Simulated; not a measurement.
A nudged elastic band was laid between two geometries of CH6NOSi (10 atoms, charge 1, multiplicity 1).

Level of theory: RKS PBE0/def2-SVP.

```json
{"movable images": "7", "climbing image": "yes", "spring": "20.0 eV/Å²", "optimiser": "quadratic models (default)", "start path": "IDPP", "force threshold": "0.03 eV/Å", "iteration limit": "54", "end points": "relaxed"}
```

Initial state:

```xyz
10
Properties=species:S:1:pos:R:3
N -0.932 0.786 0.331
Si 0.004 -0.846 0.457
C 1.304 -0.312 -0.891
O 1.138 0.791 -1.355
H -0.941 1.352 1.187
H -1.901 0.709 0.002
H -0.378 1.301 -0.399
H 0.511 -0.922 1.846
H -0.952 -1.902 0.051
H 2.147 -0.957 -1.227
```

Final state:

```xyz
10
Properties=species:S:1:pos:R:3
N -0.687 0.926 0.514
Si 0.146 -0.763 0.567
C 0.827 -0.585 -1.249
O 0.537 0.446 -1.806
H -1.710 0.913 0.606
H -0.447 1.257 -0.456
H -0.327 1.613 1.186
H 1.159 -0.691 1.644
H -0.938 -1.754 0.752
H 1.440 -1.363 -1.759
```

Problem. What changes between the two ends?

Solution. No bond is made or broken. The dihedral H5–N1–Si2–C3 goes from -117 to 117°. The two ends are copies of one structure, up to a mirror image or an exchange of like atoms.

Problem. What energy profile does the band end with?

Solution. It converged. The highest image is number 4 of 0 to 8, 0.107 eV above the ends, which have the same energy within 2 meV. Another band between the same ends (7 images) ends at a top of the same energy, where a vibrational analysis finds 1 clearly imaginary mode. Limits of this set-up: the dipole of an ion depends on the origin.

```
image  path coordinate (Å)  energy (eV)  dihedral H5–N1–Si2–C3 (°)
    0                 0.00        0.000                       -117
    1                 0.43        0.012                       -132
    2                 0.86        0.048                       -149
    3                 1.30        0.090                       -165
    4                 1.73        0.107                        180
    5                 2.16        0.090                        165
    6                 2.59        0.048                        149
    7                 3.01        0.012                        132
    8                 3.44        0.000                        117
```

Problem. What is the geometry of the highest image?

Solution. 
```xyz
10
Properties=species:S:1:pos:R:3
N -0.770 0.900 0.457
Si 0.135 -0.766 0.532
C 0.998 -0.569 -1.193
O 0.738 0.457 -1.769
H -1.354 1.105 1.277
H -1.368 0.950 -0.380
H -0.099 1.673 0.344
H 0.996 -0.651 1.733
H -0.958 -1.762 0.628
H 1.681 -1.336 -1.628
```

Time of the run: 5.9 min on 1 thread of Arm Neoverse N1 (shared host), peak memory 0.18 GiB.
